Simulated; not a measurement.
A further run on Dy(CH2SiH3)3 (C₃H₁₅DySi₃).

```yaml
crystal:
  periodic: [false, false, false]
  atoms:
    - {symbol: Dy, position_ang: [-0.064017, -0.111930, -0.373910]}
    - {symbol: C, position_ang: [2.017194, 0.196990, 0.723019]}
    - {symbol: Si, position_ang: [2.946234, 0.128297, -0.868967]}
    - {symbol: H, position_ang: [2.031744, 1.202967, 1.196296]}
    - {symbol: H, position_ang: [2.326735, -0.568630, 1.464104]}
    - {symbol: H, position_ang: [1.799900, 0.010608, -1.942088]}
    - {symbol: H, position_ang: [3.694422, 1.343062, -1.348827]}
    - {symbol: H, position_ang: [3.748328, -1.118431, -1.124776]}
    - {symbol: C, position_ang: [-1.301203, 1.829778, -0.019823]}
    - {symbol: Si, position_ang: [-1.038362, 2.450929, 1.725720]}
    - {symbol: H, position_ang: [-1.120818, 2.643240, -0.758622]}
    - {symbol: H, position_ang: [-2.358976, 1.488043, -0.138272]}
    - {symbol: H, position_ang: [-0.907207, 1.268739, 2.670177]}
    - {symbol: H, position_ang: [0.250656, 3.230579, 1.828635]}
    - {symbol: H, position_ang: [-2.140571, 3.318567, 2.295754]}
    - {symbol: C, position_ang: [-1.318793, -2.010419, 0.324122]}
    - {symbol: Si, position_ang: [-1.424660, -2.666207, -1.397074]}
    - {symbol: H, position_ang: [-0.756481, -2.675120, 1.014655]}
    - {symbol: H, position_ang: [-2.309765, -1.775784, 0.766996]}
    - {symbol: H, position_ang: [-2.768091, -2.650739, -2.074831]}
    - {symbol: H, position_ang: [-0.621841, -1.600228, -2.234099]}
    - {symbol: H, position_ang: [-0.684416, -3.934311, -1.728189]}
basis:
  gaussian: {orbitals: def2-TZVP}
magnetization: {spin_polarized: true, initial_magnetization: 5}
hamiltonian: {xc: {name: revPBE}, dispersion: d3bjatm}
```

```sh
$ dft run in.yaml --threads 4 --pin off --events-out ev --progress --plain --max-ram 6963MiB
```

It prints (some lines left out):

```
Functional definition: revPBE
basis functions trapped inside cores are left out: 1
2792 factors; their error is unknown
mean field evaluation 1: about -51001.3529 eV, gradient 1.4e2 eV
mean field evaluation 2: about -49589.2293 eV, gradient 8.9e2 eV
mean field evaluation 4: about -50924.8682 eV, gradient 2.4e2 eV
mean field evaluation 8: about -51055.6883 eV, gradient 5.4e0 eV
mean field evaluation 16: about -51056.2564 eV, gradient 2.2e-1 eV
mean field evaluation 32: about -51056.3287 eV, gradient 2.1e-1 eV
mean field evaluation 64: about -51054.6350 eV, gradient 1.2e1 eV
mean field evaluation 96: about -51056.3057 eV, gradient 1.9e-1 eV
mean field evaluation 128: about -51056.1315 eV, gradient 1.7e0 eV
mean field evaluation 160: about -51056.3269 eV, gradient 8.1e-2 eV
mean field evaluation 192: about -51056.2999 eV, gradient 2.4e-1 eV
mean field -51056.32915318 eV, -1876.2854891565 hartree, gradient 5.6e-6 eV, S^2 8.758912; 10 other end points of the search recorded, 0 dependent functions left out
reference -51056.32929486 eV, -1876.2854943632 hartree; 59, 54 occupied and 327, 332 virtual orbitals, 2792 factors
Total energy: -51057.69948985 eV, -1876.3358481002 hartree
```

Hardware: 4 threads of Arm Neoverse V2 on a shared host. Wall time 7.1 min, peak host memory 3.1 GiB.

In the def2 sets Dy takes a core potential; there is no spin–orbit coupling. With an open 4f shell the SCF may have ended on a state above the lowest.
